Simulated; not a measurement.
Starting geometry of a relaxation: SbCl5 (intended: SMILES [Cl][Sb]([Cl])([Cl])([Cl])[Cl]), all coordinates scaled by 1.25.

```xyz
6

Sb     0.0001     0.0023     0.0013
Cl     2.4786    -0.4501    -1.5100
Cl     1.2292    -1.2756     2.4073
Cl    -1.2302     1.2775    -2.4017
Cl    -2.1045    -2.0491    -0.0116
Cl    -0.3733     2.4950     1.5148
```
Charge 0, spin multiplicity 1.

Task: What does the optimisation end at, by B3LYP (VWN5)/def2-TZVP with def2 ECPs, restricted?

Result: After 7 energy evaluations the energy has fallen by 535.7 kJ/mol and the intended bonds are there. Against the start: Newly counted as bonds: Sb1–Cl2 (2.94 → 2.33 Å), Sb1–Cl3 (2.99 → 2.37 Å), Sb1–Cl4 (2.99 → 2.37 Å), Sb1–Cl5 (2.94 → 2.33 Å), Sb1–Cl6 (2.94 → 2.33 Å). The end point (D3h): minimum.

Final geometry:
Distances (Å): Sb1–Cl2 2.333, Sb1–Cl3 2.375, Sb1–Cl4 2.375, Sb1–Cl5 2.333, Sb1–Cl6 2.333; angles (°): Cl2–Sb1–Cl3 90.0, Cl2–Sb1–Cl4 90.0, Cl2–Sb1–Cl5 120.0, Cl2–Sb1–Cl6 120.0, Cl3–Sb1–Cl4 180.0, Cl3–Sb1–Cl5 90.0, Cl3–Sb1–Cl6 90.0, Cl4–Sb1–Cl5 90.0, Cl4–Sb1–Cl6 90.0, Cl5–Sb1–Cl6 120.0.

Bonds are judged by distance (1.2 times the sum of covalent radii, 1.32 for bridging hydrogen, 1.5 where pieces are held stiffly; atoms across a flat four-ring of two O, N, S or halogen bridges, and doubly bridged s-block atoms, are not joined).
